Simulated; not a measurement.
The numbers below are computed, except where a source is named.
All-electron atom: Hg3+ in [Xe] 4f14 5d9. Level of theory: Dirac Kohn-Sham, BLYP, spin-unpolarised, spherical densities, point nucleus; open shells are shared between the two j in proportion to 2j + 1; speed of light set to 205.554 atomic units (1.5 times the physical value, a model run) (a radial shooting solver on a logarithmic mesh with Libxc functionals).

Radial electron density D(r) = 4 pi r^2 rho(r):

```
   r/bohr * D(r) (the largest magnitude, 145, reaches the edge; | marks zero)
0.0009883 | *
 0.001339 |   *
 0.001801 |     *
 0.002441 |         *
 0.003308 |              *
 0.004483 |                    *
 0.006075 |                            *
 0.008234 |                                   *
  0.01107 |                                       *
    0.015 |                                       *
  0.02033 |                                     *
  0.02756 |                                     *
  0.03735 |                                             *
  0.05062 |                                                      *
   0.0686 |                                                   *
  0.09223 |                                            *
    0.125 |                                                 *
   0.1694 |                                                *
   0.2296 |                                *
   0.3111 |                               *
   0.4217 |                                *
   0.5669 |                 *
   0.7684 |         *
    1.041 |       *
    1.411 |   *
    1.913 |*
    2.592 *
    3.485 *
    4.723 *
```

D(r) has 4 maxima, at r = 0.0129, 0.0553, 0.147, 0.374 bohr, and minima at 0.0235, 0.0960, 0.267 bohr, inside which lie 1.97, 11.28, 30.32 electrons.

Timing: the run behind this took 0.24 s (wall time) on one thread (processor not recorded).
